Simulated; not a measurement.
## Relative stability

The two ends of one reaction step of C$_{2}$H$_{7}$InO, closed shell (PBE0-D4/def2-TZVP).

A:

```csv
atom,x (Å),y (Å),z (Å)
In1,-1.3496,-1.6644,0.2982
O2,0.4023,-0.0516,-0.7222
C3,1.6931,-0.2404,-1.2729
H4,0.3723,0.7496,-0.1915
C5,-1.7481,0.2747,1.3961
H6,2.4620,-0.2972,-0.4964
H7,1.9457,0.5586,-1.9763
H8,1.6703,-1.1874,-1.8109
H9,-1.9405,1.0982,0.6966
H10,-2.6170,0.2042,2.0580
H11,-0.8904,0.5556,2.0215
```

B:

| atom | x (Å) | y (Å) | z (Å) |
| --- | --- | --- | --- |
| In1 | -1.1116 | -2.2932 | -0.6388 |
| O2 | 0.3129 | -1.0880 | -1.3813 |
| C3 | 1.4834 | -0.3566 | -1.2570 |
| H4 | -0.8516 | 0.7801 | 0.3693 |
| C5 | -1.2329 | 0.8300 | 1.3894 |
| H6 | 1.4314 | 0.3774 | -0.4381 |
| H7 | 1.6919 | 0.2025 | -2.1797 |
| H8 | 2.3548 | -0.9987 | -1.0624 |
| H9 | -1.1585 | 1.8535 | 1.7558 |
| H10 | -2.2773 | 0.5170 | 1.4111 |
| H11 | -0.6425 | 0.1758 | 2.0318 |

Basis: def2-TZVPP; cores frozen in the correlated methods. Filled d shells of the heavier atoms are correlated. Core potentials replace the inner electrons of the atoms past krypton. The def2 sets are not built for correlating such inner shells, so the correlated values are less sure here. B3LYP uses VWN-RPA correlation.

Question: Which structure is lower at CCSD(T), and by how much? (An estimate is asked for; the value comes from the calculation.)

Answer: The calculation gives: B, by 21.78 kcal/mol (electronic energy, against the other). By their contacts, A is a complex of CH₃In ([CH3][In]) + CH₄O ([CH3][OH]) and B is a complex of CH₃InO ([CH3][O][In]) + CH₄.

All methods give the same order:

```
      method  E(B) − E(A) (kcal/mol)
       SPW92                  -20.57
      PBE-D4                  -23.61
     BLYP-D4                  -26.19
   r2SCAN-D4                  -23.67
      B97M-V                  -25.26
     PBE0-D4                  -21.87
    B3LYP-D4                  -24.66
  r2SCAN0-D4                  -22.10
    BHLYP-D4                  -23.28
CAM-B3LYP-D4                  -24.21
     wB97X-V                  -22.93
     wB97M-V                  -21.61
      B2PLYP                  -24.63
    PBE-QIDH                  -21.63
  RPA on PBE                  -22.25
          HF                  -23.62
         MP2                  -22.75
        CCSD                  -21.63
     CCSD(T)                  -21.78
```

The T1 diagnostic stays at or below 0.017.

Labels in which every atom is bracketed show which atoms are joined, not bond orders.

For scale, one of the runs: CCSD(T)/def2-TZVPP, 241 basis functions, launched by `dft run in.yaml --threads 8 --pin off --events-out ev --progress --plain --max-ram 19148MiB`. The run took 100 s on 8 CPU threads of an Arm Neoverse V1 (shared host), with 5.2 GiB of host memory at its peak.
